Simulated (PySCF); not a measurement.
Match the calculated data to a structure.

All candidates are C6H13N.

- Dipole: 1.48 D [PBE0/pcSseg-1]
- 1H NMR: chemical shifts (computed TMS as zero) by class: 1.70 (1 H), 1.68 (1 H), 1.27 (1 H), 0.92 (9 H), 0.01 (1 H) ppm [GIAO PBE0/pcSseg-1]
- Rotational structure: rotational constants A, B, C: 3.839, 2.060, 1.947 GHz [GFN2-xTB]
- NMR, other nuclei: isotropic shieldings of nuclei other than C and H, by class: 243 (1 N) ppm [GIAO PBE0/pcSseg-1]
- 13C NMR: chemical shifts (computed TMS as zero) by class: 38.9 (1 C), 33.4 (1 C), 27.5 (3 C), 20.9 (1 C) ppm [GIAO PBE0/pcSseg-1]

Electronic properties: PySCF, gas phase, density fitting. Levels stand in brackets. Isolated species at its GFN2-xTB geometry, gas phase. NMR classes are plain means over equivalent atoms (diastereotopic ones count apart unless rotation or inversion swaps them), as if these changed places fast.

Problem. Which candidate is it?
A. `CC(C)(C)[C@@H]1CN1`
B. `CC[C@H](C)N1CC1`
C. `C=N[C@H](C)CCC`

Solution. A. It is `CC(C)(C)[C@@H]1CN1`. Numbering: `[CH3:1][C:2]([CH3:3])([CH3:4])[C@@H:5]1[CH2:6][NH:7]1`. Its formula, C6H13N, gives 1 degree of unsaturation: 1 ring and 0 π bonds in the structure found. 6 carbons fall into 4 classes; from least to most shielded: ring sp3 carbon bound to nitrogen [C5] (38.9 ppm), quaternary sp3 carbon [C2] (33.4 ppm), methyl carbon [C1/C3/C4] (27.5 ppm, 3 C, up to 9.6 ppm apart in this geometry), ring sp3 carbon bound to nitrogen [C6] (20.9 ppm). Hydrogen classes from least to most shielded: 1 H on an sp3 carbon bound to nitrogen, C6 (1.70 ppm), 1 H on an sp3 carbon bound to nitrogen, C5 (1.68 ppm), 1 H on an sp3 carbon bound to nitrogen, C6 (1.27 ppm), 9 H on 3 methyl carbons, C1/C3/C4 (0.92 ppm, a mean of values up to 1.3 ppm apart in this geometry), 1 H on a secondary amine nitrogen, N7 (0.01 ppm). The other shieldings belong to: 243 ppm, secondary amine nitrogen [N7]. The optimised geometry has point group C1 and is an asymmetric top.

The others, at the same levels:
- `CC[C@H](C)N1CC1` fails: it has 5 carbon classes against 4; its computed 13C shifts are 70.4 (1 C), 33.9 (1 C), 26.7 (2 C), 21.4 (1 C), 13.1 (1 C) ppm, 1H shifts are 1.67 (1 H), 1.42 (1 H), 1.28 (2 H), 1.27 (2 H), 1.14 (3 H), 0.91 (3 H), 0.72 (1 H) ppm and rotational constant A is 4.793 GHz (against 3.839 GHz).
- `C=N[C@H](C)CCC` fails: it has 6 carbon classes against 4; its computed 13C shifts are 153.4 (1 C), 73.6 (1 C), 44.0 (1 C), 27.2 (1 C), 25.3 (1 C), 16.6 (1 C) ppm, 1H shifts are 7.72 (1 H), 7.20 (1 H), 2.77 (1 H), 1.60 (1 H), 1.31 (3 H), 1.27 (1 H), 1.19 (1 H), 1.00 (3 H), 0.88 (1 H) ppm and smallest rotational constant is 1.203 GHz (against 1.947 GHz).

Each candidate is one conformer, not necessarily the lowest. The conformers computed, where there is a choice (atom-mapped SMILES and torsion angles):
- `[CH3:1][C:2]([CH3:3])([CH3:4])[C@@H:5]1[CH2:6][NH:7]1`: C1–C2–C5–C6 -88°
- `[CH3:1][CH2:2][C@H:3]([CH3:4])[N:5]1[CH2:6][CH2:7]1`: C1–C2–C3–C4 -67°, C2–C3–N5–C6 -83°
- `[CH2:1]=[N:2][C@H:3]([CH3:4])[CH2:5][CH2:6][CH3:7]`: C1–N2–C3–C4 -119°, N2–C3–C5–C6 -68°, C3–C5–C6–C7 -179°

Run times: 5 timed runs behind this (inputs of 20 atoms) took 24 s to 1.7 min of wall time each (median 33 s), on one thread of Arm Neoverse V1 (where recorded). Some hosts were shared, so the times are rough.
